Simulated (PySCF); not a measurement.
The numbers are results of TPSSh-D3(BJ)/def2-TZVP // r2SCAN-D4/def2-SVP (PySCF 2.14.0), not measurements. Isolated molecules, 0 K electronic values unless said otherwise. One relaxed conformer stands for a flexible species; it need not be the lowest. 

Reference species: [W(NH2)6] (neutral, multiplicity 1).

HOMO: -5.65 eV
charge on the central atom (Mulliken): 1.20 e

Changed species: [W(CH3)6] (6 of 6 NH2 replaced by CH3; the reference has 0 of 6 NH2 replaced by CH3).

**Question.** Give the shifts of the HOMO and charge on the central atom (Mulliken).

**Answer.** the HOMO drops by 0.71 eV, to -6.36 eV; the charge on the central atom (Mulliken) falls by 0.37 e, to 0.83 e.
